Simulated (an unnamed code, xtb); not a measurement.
**Two conformers of C4H9BeCl**

Structure X is `CC(C)[CH2][Be][Cl]`, a singlet and structure Y is `CC(C)[CH2][Be][Cl]`, a singlet. Both are isolated molecules in the gas phase, relaxed with B3LYP-D3(BJ)/def2-SVP.

X (Å):

```tsv
atom	x (Å)	y (Å)	z (Å)
C	-1.3570	1.8442	-2.3707
C	-1.7421	1.8799	-0.8731
C	-0.6821	2.6148	-0.0450
C	-1.9853	0.4714	-0.3213
Be	-1.0808	3.3211	-3.1028
Cl	-0.7967	4.9249	-3.9127
H	-0.4443	1.2225	-2.4871
H	-2.1375	1.3019	-2.9405
H	-2.6897	2.4432	-0.7773
H	-0.9523	2.6517	1.0227
H	-0.5461	3.6556	-0.3872
H	0.2956	2.1089	-0.1242
H	-2.2960	0.4962	0.7365
H	-1.0650	-0.1344	-0.3869
H	-2.7688	-0.0521	-0.8922
```

Y (Å):

```xyz
15

C     0.3605   -0.4770    0.8263
C     1.6359    0.2027    0.2798
C     2.8565   -0.1439    1.1375
C     1.4510    1.7195    0.1750
Be   -0.0962   -0.0227    2.3724
Cl   -0.6186    0.4503    4.0508
H    -0.4875   -0.2812    0.1399
H     0.4903   -1.5776    0.8096
H     1.8288   -0.1790   -0.7408
H     2.7341    0.2356    2.1690
H     3.7791    0.3022    0.7321
H     3.0077   -1.2335    1.2013
H     0.5861    1.9771   -0.4571
H     2.3404    2.2096   -0.2532
H     1.2785    2.1654    1.1722
```

Energies in hartree; the thermal terms are from B3LYP-D3(BJ)/def2-SVP harmonic frequencies (ideal gas, rigid rotor, one conformer each, 400 K, 1 atm) and include the zero-point energy:

```
                              X           Y
E, CCSD(T)/def2-SVP  −631.492253  −631.492860
    E, MP2/def2-SVP  −631.399914  −631.400534
  E, MP2/def2-TZVPP  −631.964310  −631.964987
  zero-point energy     0.123552     0.123594
       H(400 K) − E     0.137951     0.137945
       G(400 K) − E     0.075374     0.075463
```

Problem. Correct the CCSD(T) difference for the basis set by the MP2 change, then work out ΔE, ΔE₀, ΔH and ΔG for X → Y in kJ/mol (1 Eh = 2625.50 kJ/mol) and the equilibrium ratio [Y]/[X].

Solution. 1. Differences Y − X: CCSD(T) −0.000607, MP2 in the small set −0.000620, MP2 in the large set −0.000677 Eh.
2. ΔE = −0.000607 + (−0.000677 − (−0.000620)) = −0.000664 Eh = −1.74 kJ/mol.
3. ΔE₀ = ΔE + ΔZPE = −0.000664 + (+0.000042) Eh = −1.63 kJ/mol.
4. ΔH = ΔE + (−0.000006) Eh = −1.76 kJ/mol.
5. ΔG = ΔE + (+0.000089) Eh = −1.51 kJ/mol, so ΔS = (ΔH − ΔG)/T = −0.6 J/(mol K).
6. kT = 1.2667 mEh, so K = [Y]/[X] = exp(−ΔG/kT) = exp(+0.45) ≈ 1.6.

The two are too close for this level to say which is favoured. An error of 4 kJ/mol in ΔG would change K by a factor of 3.3. Mirror images and further conformers aren't counted.

Other levels gave ΔE = −2.3 (B3LYP-D3(BJ)/def2-SVP); −0.7 (HF/def2-SVP); −1.6 (MP2/def2-SVP); −1.6 (CCSD(T)/def2-SVP) kJ/mol. The correlated steps freeze 9 core orbitals; the last core shell of Be is correlated, in a basis made for valence electrons. Programs: unnamed code.

The unnamed code was a development build.
